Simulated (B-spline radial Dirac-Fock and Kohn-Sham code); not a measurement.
Form factor and incoherent scattering function of Ac⁷⁹⁺

System: Ac⁷⁹⁺, 1s2 2s2 2p6.

Calculated with an atomic code on a B-spline grid, using Dirac-Fock densities. f₀ is the Fourier transform of the spherical electron density, S the Waller-Hartree incoherent function, and s = sin θ/λ. The electron scattering factor follows from the Mott-Bethe formula f_e = 0.023934 Å⁻¹·(Z − f₀)/s².

| s (Å⁻¹) | f₀ | S | f_e (Å) |
| --- | --- | --- | --- |
| 0 | 10.000 | 0.000 | – |
| 0.05 | 9.999 | 0.001 | 756.320 |
| 0.1 | 9.998 | 0.003 | 189.084 |
| 0.15 | 9.995 | 0.006 | 84.040 |
| 0.2 | 9.991 | 0.011 | 47.275 |
| 0.25 | 9.986 | 0.016 | 30.258 |
| 0.3 | 9.980 | 0.024 | 21.014 |
| 0.35 | 9.973 | 0.032 | 15.440 |
| 0.4 | 9.964 | 0.042 | 11.823 |
| 0.45 | 9.955 | 0.053 | 9.343 |
| 0.5 | 9.944 | 0.066 | 7.568 |
| 0.6 | 9.920 | 0.094 | 5.257 |
| 0.7 | 9.892 | 0.128 | 3.864 |
| 0.8 | 9.859 | 0.167 | 2.960 |
| 0.9 | 9.822 | 0.210 | 2.340 |
| 1 | 9.780 | 0.259 | 1.896 |
| 1.1 | 9.735 | 0.311 | 1.568 |
| 1.2 | 9.686 | 0.369 | 1.318 |
| 1.4 | 9.576 | 0.497 | 0.970 |
| 1.6 | 9.451 | 0.641 | 0.744 |
| 1.8 | 9.312 | 0.800 | 0.589 |
| 2 | 9.161 | 0.972 | 0.478 |
| 2.5 | 8.732 | 1.452 | 0.307 |
| 3 | 8.246 | 1.984 | 0.215 |
| 3.5 | 7.720 | 2.543 | 0.159 |
| 4 | 7.173 | 3.111 | 0.122 |
| 5 | 6.075 | 4.206 | 0.079 |
| 6 | 5.052 | 5.180 | 0.056 |

f₀ starts at the number of electrons, 10. The sum of ⟨r²⟩ over the electrons is 0.03027 bohr². For an ion f_e diverges as s goes to zero, because of the net charge.
